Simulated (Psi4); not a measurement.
vinyl chloride (C$_{2}$H$_{3}$Cl), singlet, at a GFN2-xTB geometry, atoms displaced at random by about 0.05 Å a coordinate.

Here is a job for Psi4.
```
memory 2 GB

molecule {
0 1
C     0.04700996    0.87737816    0.04567010
C     1.34905697    1.04329113    0.02732165
Cl   -0.57792439   -0.75657011    0.01204856
H    -0.80303482    1.52384806   -0.03958230
H     1.99051864    0.26911808    0.02130867
H     1.63705734    2.02413678    0.02477562
}

set {
  basis sto-3g
}

optimize('b3lyp')
print_variables()
```

### Question
What does this run give for the total energy at the end of the optimisation, number of basis functions?

### Answer

The total energy at the end of the optimisation is -532.2120 Eh and the number of basis functions is 22.
